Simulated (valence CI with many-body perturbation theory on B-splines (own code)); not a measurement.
Ra48+: E2, M1 decay

Computed by relativistic CI+MBPT: four valence electrons over a frozen Dirac-Fock core [Kr], radial functions for each j: 7 s, 7 p, 8 d, 6 f, 4 g, 1 h, with the one-electron correlation potential Σ1 (screened to all orders), the two-electron term Σ2, the three-electron term Σ3, Breit, model QED; selected single and double excitations, second order for the rest (own B-spline code, finite nucleus).

No measured spectrum was set against this ion. As an estimate, large intervals hold to a few tenths of a per cent, small ones and those within an open d or f shell to about a per cent. The list stops below the first excitations out of the core. Only levels of the ground parity were solved; by the run's estimate the other parity begins above the list, which can be wrong where configurations are misplaced.

Lines 51 to 100 of 101 in falling wavelength, among levels below 1371400 cm⁻¹, chosen from the decays that carry over 1 % of a level's rate. Wavelengths and rates use the calculated energies. Electric multipoles are in the length gauge, E1 and E2 with the static RPA response of the core. S is in atomic units (e²a₀⁴ for E2 and M2, e²a₀⁶ for E3), for M1 in squared Bohr magnetons. Weak lines are less certain than strong ones. Lines between different terms over intervals too small for the method are left out, as are lines whose strength nearly cancels. The highest levels of a list are the least certain.

Levels are named by their leading jj configuration (3d3/2^4 stands for four electrons in 3d with j = 3/2), which in mixed levels can hold well under half, so a name can repeat and another be missing. Letters in brackets count levels of one name in rising energy.

```tsv
λ vac (Å)	Upper	Lower	Type	A (s⁻¹)	S (a.u.)
268.2	(4d3/2^2 4d5/2^2) J=2 [b]	(4d3/2^3 4d5/2) J=3	M1	5.25e+03	1.88e-02
267.1	(4d3/2^2 4d5/2^2) J=3 [b]	(4d3/2^3 4d5/2) J=2	M1	1.62e+04	8.00e-02
265.0	(4d3/2 4d5/2^3) J=3 [b]	(4d3/2^2 4d5/2^2) J=2 [b]	M1	2.08e+05	1.00e+00
263.5	(4d3/2 4d5/2^3) J=5	(4d3/2^2 4d5/2^2) J=5	M1	2.74e+05	2.05e+00
263.3	(4d3/2 4d5/2^3) J=2 [a]	(4d3/2^2 4d5/2^2) J=3 [b]	M1	4.73e+05	1.60e+00
261.4	(4d3/2 4d5/2^3) J=3 [b]	(4d3/2^2 4d5/2^2) J=4 [b]	M1	1.60e+05	7.41e-01
260.9	(4d3/2 4d5/2^3) J=1 [b]	(4d3/2^2 4d5/2^2) J=2 [c]	M1	4.32e+05	8.53e-01
260.6	(4d3/2 4d5/2^3) J=6	(4d3/2^2 4d5/2^2) J=5	M1	4.59e+05	3.92e+00
259.7	(4d3/2 4d5/2^3) J=3 [c]	(4d3/2^2 4d5/2^2) J=2 [c]	M1	3.14e+05	1.43e+00
259.6	(4d3/2^2 4d5/2^2) J=2 [b]	(4d3/2^3 4d5/2) J=2	M1	2.29e+05	7.44e-01
259.3	(4d3/2^2 4d5/2^2) J=3 [b]	(4d3/2^3 4d5/2) J=4	M1	4.33e+05	1.96e+00
257.7	(4d3/2 4d5/2^3) J=3 [b]	(4d3/2^2 4d5/2^2) J=3 [b]	M1	4.62e+05	2.05e+00
257.1	(4d3/2 4d5/2^3) J=3 [a]	(4d3/2^2 4d5/2^2) J=2 [a]	M1	1.17e+06	5.14e+00
255.6	(4d3/2^2 4d5/2^2) J=4 [b]	(4d3/2^3 4d5/2) J=4	M1	3.44e+03	1.92e-02
255.4	(4d3/2 4d5/2^3) J=2 [a]	(4d3/2^2 4d5/2^2) J=1	M1	1.78e+05	5.51e-01
252.1	(4d3/2^3 4d5/2) J=2	(4d3/2^4) J=0	E2	9.31e+02	4.23e-03
249.4	(4d3/2 4d5/2^3) J=2 [b]	(4d3/2^2 4d5/2^2) J=2 [c]	M1	4.87e+05	1.40e+00
248.4	(4d3/2 4d5/2^3) J=5	(4d3/2^2 4d5/2^2) J=4 [a]	M1	1.73e+05	1.08e+00
244.7	(4d3/2 4d5/2^3) J=1 [a]	(4d3/2^2 4d5/2^2) J=0 [a]	M1	9.06e+05	1.48e+00
244.5	(4d3/2 4d5/2^3) J=1 [a]	(4d3/2^2 4d5/2^2) J=2 [a]	M1	1.02e+06	1.65e+00
236.4	(4d3/2^2 4d5/2^2) J=2 [c]	(4d3/2^3 4d5/2) J=3	M1	7.46e+05	1.83e+00
234.1	(4d3/2 4d5/2^3) J=0	(4d3/2^2 4d5/2^2) J=1	M1	9.26e+05	4.40e-01
233.9	(4d3/2 4d5/2^3) J=2 [a]	(4d3/2^2 4d5/2^2) J=3 [a]	M1	4.13e+05	9.81e-01
230.7	(4d3/2 4d5/2^3) J=1 [b]	(4d3/2^2 4d5/2^2) J=2 [b]	M1	2.98e+04	4.07e-02
229.7	(4d3/2^2 4d5/2^2) J=2 [c]	(4d3/2^3 4d5/2) J=2	M1	2.52e+05	5.65e-01
229.4	(4d3/2 4d5/2^3) J=3 [b]	(4d3/2^2 4d5/2^2) J=3 [a]	M1	1.22e+05	3.83e-01
227.1	(4d3/2 4d5/2^3) J=3 [c]	(4d3/2^2 4d5/2^2) J=4 [b]	M1	5.20e+04	1.58e-01
226.8	(4d3/2 4d5/2^3) J=3 [b]	(4d3/2^2 4d5/2^2) J=4 [a]	M1	1.38e+05	4.19e-01
226.1	(4d3/2^2 4d5/2^2) J=4 [c]	(4d3/2^3 4d5/2) J=3	M1	2.65e+05	1.02e+00
223.2	(4d3/2^2 4d5/2^2) J=2 [b]	(4d3/2^3 4d5/2) J=1	M1	3.27e+04	6.74e-02
222.2	(4d3/2 4d5/2^3) J=4 [b]	(4d3/2^2 4d5/2^2) J=3 [b]	M1	3.07e+05	1.12e+00
221.7	(4d3/2 4d5/2^3) J=2 [b]	(4d3/2^2 4d5/2^2) J=2 [b]	M1	3.15e+04	6.35e-02
219.4	(4d3/2 4d5/2^3) J=3 [b]	(4d3/2^2 4d5/2^2) J=2 [a]	M1	2.88e+04	7.88e-02
219.3	(4d3/2 4d5/2^3) J=1 [b]	(4d3/2^2 4d5/2^2) J=1	M1	2.29e+05	2.69e-01
216.5	(4d3/2 4d5/2^3) J=2 [b]	(4d3/2^2 4d5/2^2) J=3 [b]	M1	9.27e+04	1.74e-01
211.1	(4d3/2 4d5/2^3) J=2 [b]	(4d3/2^2 4d5/2^2) J=1	M1	1.96e+05	3.42e-01
208.4	(4d3/2 4d5/2^3) J=4 [b]	(4d3/2^2 4d5/2^2) J=5	M1	3.66e+05	1.11e+00
203.0	(4d3/2^2 4d5/2^2) J=2 [d]	(4d3/2^3 4d5/2) J=3	M1	1.32e+04	2.04e-02
203.0	(4d3/2^2 4d5/2^2) J=2 [d]	(4d3/2^3 4d5/2) J=3	E2	2.00e+03	3.07e-03
202.6	(4d3/2 4d5/2^3) J=3 [c]	(4d3/2^2 4d5/2^2) J=3 [a]	M1	6.77e+04	1.46e-01
200.9	(4d3/2 4d5/2^3) J=4 [b]	(4d3/2^2 4d5/2^2) J=3 [a]	M1	2.28e+04	6.15e-02
198.8	(4d3/2 4d5/2^3) J=4 [b]	(4d3/2^2 4d5/2^2) J=4 [a]	M1	8.61e+04	2.26e-01
198.0	(4d3/2^2 4d5/2^2) J=2 [d]	(4d3/2^3 4d5/2) J=2	M1	3.04e+04	4.37e-02
198.0	(4d3/2^2 4d5/2^2) J=2 [d]	(4d3/2^3 4d5/2) J=2	E2	6.24e+02	8.48e-04
196.2	(4d3/2 4d5/2^3) J=2 [b]	(4d3/2^2 4d5/2^2) J=3 [a]	M1	1.47e+05	2.06e-01
195.5	(4d3/2 4d5/2^3) J=1 [b]	(4d3/2^2 4d5/2^2) J=0 [a]	M1	8.40e+04	6.98e-02
195.4	(4d3/2 4d5/2^3) J=1 [b]	(4d3/2^2 4d5/2^2) J=2 [a]	M1	2.66e+05	2.20e-01
176.1	(4d3/2^2 4d5/2^2) J=2 [d]	(4d3/2^3 4d5/2) J=1	M1	1.57e+03	1.59e-03
174.8	(4d3/2^2 4d5/2^2) J=0 [b]	(4d3/2^3 4d5/2) J=2	E2	6.37e+03	9.29e-04
157.6	(4d3/2^2 4d5/2^2) J=0 [b]	(4d3/2^3 4d5/2) J=1	M1	2.35e+05	3.40e-02
```

Run time: the calculation behind this needed 85 s (wall time) on one thread of Arm Neoverse N1. The host was shared, so the time is rough.
